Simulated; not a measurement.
Effect of the nuclear size on neutral fermium, [Rn] 5f12 7s2. Method: Dirac Kohn-Sham, LDA (Slater exchange, Perdew-Wang correlation), spin-unpolarised, spherical densities, finite nucleus; open shells fill j = l - 1/2 first; Fermi nuclear charge, rms radius 5.89 fm; computed with a radial shooting solver on a logarithmic mesh with Libxc functionals. The rms radius is varied about that value; shifts are against it.

rms radius (fm)  total energy shift (eV)  density at nucleus (e/bohr^3)  1s1/2 shift (meV)  2s1/2 shift (meV)  6s1/2 shift (meV)  6p1/2 shift (meV)  7s1/2 shift (meV)  5f7/2 shift (meV)  7p1/2 (empty) shift (meV)
4.7552                              -284                      1.405e+07            -107000             -19700              -66.9             -0.532              -2.90               9.34                       1.89
5.6321                             -65.3                      1.249e+07             -24600              -4530              -15.4             -0.128             -0.666               2.15                      0.434
5.8852                                 0                      1.212e+07              0.000              0.000              0.000              0.000              0.000              0.000                      0.000
6.15                                69.2                      1.176e+07              26100               4800               16.3              0.139              0.706              -2.28                     -0.460
6.5031                               163                      1.131e+07              61400              11300               38.3              0.334               1.66              -5.36                      -1.08

Slopes of the eigenvalues against <r^2> in GHz/fm^2, as finite differences over the two radii next to the reference (eigenvalue slopes, not the field-shift constants of lines): 1s1/2 2010000, 2s1/2 370000, 6s1/2 1250, 6p1/2 10.6, 7s1/2 54.3, 5f7/2 -175, 7p1/2 (empty) -35.4.

Time and hardware: 5 timed runs behind this took 0.25 s of wall time each, on one thread (processor not recorded).
